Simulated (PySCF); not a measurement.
Compound: CH₁₀OSi₃.
SMILES with atom numbers: `[SiH3:1][CH2:2][SiH2:3][O:4][SiH3:5]` (hydrogens: H6, H7, H8 on Si1; H9, H10 on C2; H11, H12 on Si3; H13, H14, H15 on Si5)

Level: PBE0/def2-SVPD in PySCF, non-relativistic, on one gas-phase PBE0-D3(BJ)/def2-SVP geometry that isn't relaxed in the solvent. The solvent is an IEF-PCM continuum (cavity from Bondi-type radii × 1.2), and excitations are vertical TDDFT with non-equilibrium linear response and a frozen core. Only the electrostatic response of the medium enters.

Gas-phase singlets (H = HOMO, L = LUMO):

| state | E (eV) | λ (nm) | f | leading configurations |
| --- | --- | --- | --- | --- |
| S1 | 7.009 | 177 | 0.001 | H→L 69%, H-1→L 28% |
| S2 | 7.141 | 174 | 0.008 | H-1→L 67%, H→L 27% |
| S3 | 7.772 | 160 | 0.032 | H→L+1 68%, H-1→L+1 22% |
| S4 | 7.818 | 159 | 0.009 | H-1→L+1 66%, H→L+1 22% |
| S5 | 7.883 | 157 | 0.036 | H-2→L 59%, H-1→L+3 8% |

Give the list for dichloromethane (ε = 8.93), n² = 2.03.

```
state  E (eV)  λ (nm)      f           leading configurations  change by rank (eV)
   S1   7.019     177  0.001               H-1→L 69%, H→L 28%               +0.010
   S2   7.125     174  0.012               H→L 66%, H-1→L 28%               -0.016
   S3   7.791     159  0.028             H→L+1 72%, H-2→L 15%               +0.019
   S4   7.857     158  0.063  H-2→L 40%, H→L+1 20%, H-3→L 12%               +0.039
   S5   7.876     157  0.027                      H-1→L+1 76%               -0.007
```

What are the lowest 5 singlets in acetonitrile (ε = 35.69)?

```tsv
state	E (eV)	λ (nm)	f	leading configurations	change by rank (eV)
S1	7.026	176	0.001	H-1→L 72%, H→L 25%	+0.017
S2	7.127	174	0.012	H→L 69%, H-1→L 25%	-0.014
S3	7.799	159	0.025	H→L+1 70%, H-2→L 18%	+0.027
S4	7.863	158	0.066	H-2→L 40%, H→L+1 22%, H-3→L 12%	+0.045
S5	7.889	157	0.020	H-1→L+1 78%	+0.006
```

The ground-state energy changes by -0.051 eV from gas to acetonitrile. By how much does the total energy of gas-phase S4 change?

E(S4) = E(S0) + excitation energy, so it changes by -0.051 + 0.071 = +0.020 eV: it isn't lowered at all, while the ground state is. This is the vertical state, with the slow part of the continuum still set for S0.

How do the frontier levels move from gas to acetonitrile?

```csv
orbital,gas (eV),solvent (eV),change (eV),"Löwdin shares, gas","Löwdin shares, solvent"
LUMO+2,0.71,0.81,+0.10,"Si5 36 %, Si3 12 %, H15 9 %, H13 7 %","Si5 36 %, Si3 10 %, H15 9 %, H13 7 %"
LUMO+1,0.29,0.46,+0.17,"Si1 27 %, Si3 15 %, C2 12 %, H9 7 %","Si1 28 %, Si3 16 %, C2 10 %, H8 6 %"
LUMO,-0.17,-0.07,+0.10,"Si5 23 %, Si3 18 %, O4 11 %, H13 7 %","Si5 23 %, Si3 18 %, O4 11 %, H13 7 %"
HOMO,-8.55,-8.45,+0.10,"O4 30 %, Si3 15 %, H11 13 %, Si5 10 %","O4 23 %, C2 21 %, Si3 15 %, H11 9 %"
HOMO-1,-8.59,-8.50,+0.09,"O4 28 %, Si3 15 %, H12 13 %, C2 12 %","O4 32 %, Si3 16 %, H12 14 %, Si5 11 %"
HOMO-2,-9.28,-9.18,+0.10,"Si5 16 %, Si1 16 %, H15 14 %, H6 13 %","Si1 17 %, Si5 15 %, H15 13 %, H6 12 %"
HOMO-3,-9.47,-9.33,+0.14,"Si1 25 %, C2 22 %, H8 20 %, H9 6 %","C2 29 %, Si1 22 %, H8 10 %, Si5 8 %"
```

The HOMO–LUMO gap goes from 8.38 to 8.37 eV. Rows go by rank; for HOMO-1 and HOMO the atom shares or the degeneracy differ between the runs, so the row needn't follow one orbital.

Time: 20 s; peak memory 0.87 GiB. Hardware: one thread, Arm Neoverse V2 (aarch64), no GPU, shared host. This is the whole response run at PBE0/def2-SVPD in acetonitrile, SCF included.

Conformer computed: `[SiH3:1][CH2:2][SiH2:3][O:4][SiH3:5]`: Si1–C2–Si3–O4 176°, C2–Si3–O4–Si5 174°.
